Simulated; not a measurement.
Question: Isoelectronic series with 16 electrons, all held in the configuration [Ne] 3s2 3p4, which need not be the ground one along the series. Method: scalar-relativistic Kohn-Sham, BLYP, spin-polarised, spherical densities, point nucleus; open shells are filled with parallel spins first (spin-orbit coupling, left out, can overturn this in heavy ions); computed with a radial shooting solver on a logarithmic mesh with Libxc functionals. Total energies (hartree) and mean radii <r> (bohr):

| ion | E (hartree) | 3p down | 3p up | 3s down |
|---|---|---|---|---|
| In33+ | -5036.03981 | 0.3043 | 0.3039 | 0.3132 |
| Te36+ | -5736.85523 | 0.2825 | 0.2822 | 0.2908 |
| Cs39+ | -6487.9861 | 0.2635 | 0.2632 | 0.2712 |
| Ce42+ | -7290.6505 | 0.2468 | 0.2466 | 0.2538 |
| Pm45+ | -8146.1950 | 0.2320 | 0.2318 | 0.2383 |
| Gd48+ | -9056.1090 | 0.2188 | 0.2186 | 0.2243 |
| Ho51+ | -10022.0419 | 0.2069 | 0.2067 | 0.2117 |
| Yb54+ | -11045.8238 | 0.1961 | 0.1960 | 0.2002 |
| Ta57+ | -12129.4902 | 0.1863 | 0.1862 | 0.1897 |
| Os60+ | -13275.3120 | 0.1774 | 0.1773 | 0.1800 |
| Au63+ | -14485.8321 | 0.1692 | 0.1691 | 0.1711 |
| Pb66+ | -15763.9106 | 0.1617 | 0.1616 | 0.1628 |
| At69+ | -17112.7808 | 0.1547 | 0.1546 | 0.1551 |
| Ra72+ | -18536.1197 | 0.1482 | 0.1481 | 0.1478 |
| Pa75+ | -20038.1387 | 0.1422 | 0.1421 | 0.1410 |
| Pu78+ | -21623.6995 | 0.1365 | 0.1365 | 0.1346 |
| Fm84+ | -25069.1211 | 0.1263 | 0.1263 | 0.1228 |
| Lr87+ | -26943.6247 | 0.1217 | 0.1217 | 0.1172 |

Estimate the row of Bk81+.

Answer: E (hartree) -23298.4684; 3p down 0.1313; 3p up 0.1312; 3s down 0.1285.

Run times: 19 timed runs behind this needed 0.1 to 0.12 s of wall time each (median 0.11 s), on one thread (processor not recorded).
